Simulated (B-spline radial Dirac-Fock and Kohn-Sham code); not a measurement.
**Scattering functions of Ca⁸⁺**

System: Ca⁸⁺ in the configuration [Ne] 3s2.

Input of the calculation (task.json; shells as n, l, electrons):

```json
{"items": [{
  "Z": 20,
  "q": 8,
  "cfg": [[1, 0, 2], [2, 0, 2], [2, 1, 6], [3, 0, 2]],
  "A": 40,
  "rrms": 3.4776,
  "do": ["scatter"],
  "s": [0.0, 0.06, 0.08, 0.1, 0.12, 0.15, 0.19, 0.23, 0.29, 0.36, 0.44, 0.54, 0.67, 0.83, 1.03, 1.27, 1.58, 1.95, 2.41, 2.98, 3.69, 4.56, 5.64],
  "pz": [0, 0.1, 0.15, 0.21, 0.31, 0.45, 0.65, 0.94, 1.4, 2.0, 2.9, 4.2, 6.1, 8.9, 13.0, 19.0, 27.0, 40.0, 58.0, 84.0, 120.0],
  "hv_scatter": [2000, 10000, 17479.3, 50000, 100000, 200000, 500000, 1000000]
}]}
```

Run with: `python xray_run.py task.json out`

Calculated with a radial atomic solver, using Dirac-Fock orbitals of the configuration average with a finite nucleus. f₀ is the Fourier transform of the spherical electron density, S the Waller-Hartree incoherent function, and s = sin θ/λ. The electron scattering factor follows from the Mott-Bethe formula f_e = 0.023934 Å⁻¹·(Z − f₀)/s².

```
s (Å⁻¹)      f₀       S  f_e (Å)
      0  12.000   0.000        –
   0.06  11.911   0.150   53.778
   0.08  11.843   0.262   30.504
    0.1  11.757   0.400   19.728
   0.12  11.655   0.561   13.871
   0.15  11.472   0.835    9.072
   0.19  11.182   1.239    5.846
   0.23  10.850   1.657    4.140
   0.29  10.304   2.258    2.759
   0.36   9.638   2.875    1.914
   0.44   8.897   3.475    1.373
   0.54   8.050   4.144    0.981
   0.67   7.096   4.989    0.688
   0.83   6.081   5.997    0.484
   1.03   4.955   7.118    0.339
   1.27   3.801   8.208    0.240
   1.58   2.709   9.210    0.166
   1.95   1.943   9.945    0.114
   2.41   1.489  10.477    0.076
   2.98   1.234  10.901    0.051
   3.69   1.034  11.277    0.033
   4.56   0.820  11.584    0.022
   5.64   0.592  11.799    0.015
```

f₀ starts at the number of electrons, 12, and has fallen to half at s ≈ 0.84 Å⁻¹. The sum of ⟨r²⟩ over the electrons is 3.384 bohr². For an ion f_e diverges as s goes to zero, because of the net charge.
